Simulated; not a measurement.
Reactions of `F[SiH2]CC[SiH3]`.

Gas-phase electronic energies from the program, PBE0-D4/def2-TZVP geometries. CCSD(T)/CBS adds triple-zeta CCSD(T) − MP2 to the extrapolated MP2 energy (def2 sets, frozen cores). This one scheme is used for every species. Triplets are unrestricted, without spin–orbit coupling. For Se outer-core shells are correlated without core-valence functions, which leaves a few kJ/mol of doubt a bond. Scalar relativity is left out up to krypton. Each species was taken in one conformer, which may not be the lowest. Close contacts that the SMILES don't draw, and that count in the energies: F···Al 2.07 Å in `C[CH]([AlH2])[SiH2]F`.

Q: Order these by ΔE at CCSD(T)/CBS, lowest first. (Estimate.)
A. `F[SiH2]CC[SiH3]` + `N=C=O` → `O=C=N[SiH2]F` + `CC[SiH3]`
B. `F[SiH2]CC[SiH3]` + `O[SiH2]S` → `O[SiH2]SC[SiH3]` + `C[SiH2]F`
C. `F[SiH2]CC[SiH3]` + `O=CO[SiH3]` → `O=C(O[SiH3])[SiH2]F` + `CC[SiH3]`
D. `F[SiH2]CC[SiH3]` + `N=C(N)[SeH]` → `N=C(N)[Se][SiH3]` + `CC[SiH2]F`
E. `F[SiH2]CC[SiH3]` → `F[SiH2]C[SiH3]` + `[CH2]` (triplet)
F. `F[SiH2]CC[SiH3]` + `CN[SiH3]` → `CN([SiH3])[SiH3]` + `CC[SiH2]F`
G. `F[SiH2]CC[SiH3]` + `C[CH2][AlH2]` → `C[CH]([AlH2])[SiH2]F` + `CC[SiH3]`
H. `F[SiH2]CC[SiH3]` + `O[CH2][Zn][F]` → `O[SiH2]CC[SiH3]` + `F[CH2][Zn][F]`

A: A (-107.3 kJ/mol), D (-77.0 kJ/mol), F (-68.2 kJ/mol), G (-39.1 kJ/mol), B (-1.4 kJ/mol), C (+9.1 kJ/mol), H (+39.0 kJ/mol), E (+407.3 kJ/mol).

Largest T1 diagnostic: 0.018, for `N=C=O`.

Wall-clock times of runs on species here: PBE0-D4/def2-TZVP vibrational analysis (18 runs), 1.9 s to 2.8 min each. They ran on 2 to 4 threads of various AMD EPYC, Arm Neoverse and Intel Xeon processors (where recorded), plus one NVIDIA H100 GPU for 2 of the runs. Some shared hosts and GPUs; development build.
